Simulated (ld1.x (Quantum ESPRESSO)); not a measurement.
## Logarithmic derivatives: Pm, ultrasoft

Pm, ultrasoft, made with ld1.x (Quantum ESPRESSO) 7.5 (BLYP, scalar-relativistic). Core [Kr] 4d10, reference 4f4.5 5s2 5p6 5d0.5 6s2 6p0. Waves: 5s (bound): rcut 1.85, rcutus 2.20 bohr; 6s (bound): rcut 1.85, rcutus 2.20 bohr; 5p (bound): rcut 1.84, rcutus 1.96 bohr; 6p (bound, empty): rcut 1.84, rcutus 1.96 bohr; 5d (bound): rcut 3.50, rcutus 3.70 bohr; 5d channel at 0.2 Ry: rcut 3.50, rcutus 3.70 bohr; 4f (bound): rcut 1.10, rcutus 1.40 bohr; 4f channel at 1.05 Ry: rcut 1.10, rcutus 1.40 bohr. Local part: all-electron potential smoothed inside 2.10 bohr (lloc = -1). Core correction: none. Augmentation charge: PSQ, radius 0.85 bohr.

The phase is arctan(r·u′/u) with u = r·R(r), unwrapped; energies in Ry, scanned from -5 to 5 Ry. A pole is an energy at which the radial function vanishes at the test radius. The pseudo phase is shifted by a multiple of π to meet the all-electron one at the reference energy, and phase errors are pseudo minus all-electron; the curves can meet again beyond the range given. Levels narrower than the energy grid can be missing from the lists of poles.

```json
{"channel": "s", "radius (bohr)": "3.99", "reference energy (Ry)": "-0.27", "poles, all-electron": "-3.17, 0.62, 4.57", "poles, pseudo": "-3.17, 0.62, 4.81", "unbroken range about the reference energy with phases within 0.05 rad": "below 2.1", "phase error 1 Ry above the reference energy (rad)": "+0.001"}
{"channel": "p", "radius (bohr)": "3.99", "reference energy (Ry)": "-0.08", "poles, all-electron": "-1.73, 1.35", "poles, pseudo": "-1.73, 1.35", "unbroken range about the reference energy with phases within 0.05 rad": "below 3.0", "phase error 1 Ry above the reference energy (rad)": "-0.000"}
{"channel": "d", "radius (bohr)": "3.99", "reference energy (Ry)": "-0.16", "poles, all-electron": "0.09, 2.76", "poles, pseudo": "-0.59, 0.09, 3.47", "unbroken range about the reference energy with phases within 0.05 rad": "-0.5 to 0.9", "phase error 1 Ry above the reference energy (rad)": "+0.022"}
{"channel": "f", "radius (bohr)": "3.99", "reference energy (Ry)": "-0.33", "poles, all-electron": "-0.32, 1.84, 4.92", "poles, pseudo": "-0.32, 1.84, 4.94", "unbroken range about the reference energy with phases within 0.05 rad": "the whole range", "phase error 1 Ry above the reference energy (rad)": "+0.000"}
```

Note: ghost state, extra bound levels that the all-electron valence spectrum of the same l lacks: d at -8.0 eV (s not tested). A true bound ghost makes a file unfit for plane-wave use. Its overlap operator is not positive definite in a basis up to 400 Ry (lowest eigenvalue s -0.10), so the file is unfit for use: the generalised eigenproblem breaks down once the basis is large enough, and its test numbers describe a broken file.

Phases in the s channel:

| E (Ry) | all-electron | pseudo |
| --- | --- | --- |
| -5.00 | 1.452 | 1.452 |
| -4.74 | 1.448 | 1.448 |
| -4.48 | 1.444 | 1.444 |
| -4.22 | 1.440 | 1.440 |
| -3.96 | 1.435 | 1.435 |
| -3.70 | 1.429 | 1.429 |
| -3.44 | 1.421 | 1.421 |
| -3.18 | -1.493 | -1.491 |
| -2.92 | -1.730 | -1.730 |
| -2.66 | -1.741 | -1.741 |
| -2.40 | -1.753 | -1.753 |
| -2.14 | -1.768 | -1.768 |
| -1.88 | -1.787 | -1.787 |
| -1.62 | -1.812 | -1.812 |
| -1.36 | -1.847 | -1.847 |
| -1.10 | -1.904 | -1.904 |
| -0.84 | -2.008 | -2.008 |
| -0.58 | -2.266 | -2.265 |
| -0.32 | -3.224 | -3.224 |
| -0.06 | -4.264 | -4.264 |
| 0.20 | -4.550 | -4.550 |
| 0.46 | -4.667 | -4.667 |
| 0.72 | -4.738 | -4.737 |
| 0.98 | -4.793 | -4.791 |
| 1.24 | -4.847 | -4.844 |
| 1.50 | -4.912 | -4.907 |
| 1.76 | -5.012 | -5.000 |
| 2.02 | -5.218 | -5.181 |
| 2.28 | -5.863 | -5.697 |
| 2.54 | -7.052 | -6.878 |
| 2.80 | -7.480 | -7.417 |
| 3.06 | -7.632 | -7.599 |
| 3.32 | -7.710 | -7.686 |
| 3.58 | -7.757 | -7.739 |
| 3.84 | -7.791 | -7.775 |
| 4.10 | -7.817 | -7.802 |
| 4.36 | -7.839 | -7.823 |
| 4.62 | -7.858 | -7.842 |
| 4.88 | -7.876 | -7.858 |

Cost: the run behind this took 5 s (wall time) on one thread (processor not recorded).
